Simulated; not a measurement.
Neutral americium, configuration [Rn] 5f7 7s2.

All-electron calculation, Dirac Kohn-Sham, Slater X-alpha with alpha = 0.667, spin-unpolarised, spherical densities, point nucleus; open shells fill j = l - 1/2 first. Program: a radial shooting solver on a logarithmic mesh with Libxc functionals.

Energy parts (hartree):
| part | energy |
|---|---|
| total | -30496.0081 |
| kinetic | 38144.3022 |
| electron-nucleus | -79484.2392 |
| Hartree | 11327.2690 |
| exchange | -483.3401 |

Orbitals (lengths in bohr, moments of r in powers of bohr):
orbital,occ.,eigenvalue (hartree),<r^4>
1s1/2,2,-4602.558,1.645e-07
2s1/2,2,-870.0624,0.00002196
2p1/2,2,-839.7436,0.00001245
2p3/2,4,-674.5804,0.00002485
3s1/2,2,-221.7584,0.0007809
3p1/2,2,-207.9988,0.0006587
3p3/2,4,-169.6225,0.001089
3d3/2,4,-148.1411,0.0006830
3d5/2,6,-140.5003,0.0007870
4s1/2,2,-57.42606,0.01561
4p1/2,2,-51.17935,0.01577
4p3/2,4,-41.00280,0.02483
4d3/2,4,-31.15123,0.02553
4d5/2,6,-29.30151,0.02887
4f5/2,6,-16.32048,0.02906
4f7/2,8,-15.82514,0.03082
5s1/2,2,-12.84799,0.2697
5p1/2,2,-10.36133,0.3195
5p3/2,4,-7.84422,0.5104
5d3/2,4,-4.22325,0.8392
5d5/2,6,-3.84976,0.9659
6s1/2,2,-1.81330,6.772
6p1/2,2,-1.09587,11.45
6p3/2,4,-0.70710,22.59
7s1/2,2,-0.11865,628.0
5f5/2,6,-0.06307,18.83
5f7/2,1,-0.02167,33.45

The highest occupied level is 5f7/2 at -0.590 eV. The density falls to 0.001 e/bohr^3 at r = 5.22 bohr.

The run behind this took 0.33 s of wall time on one thread (processor not recorded).
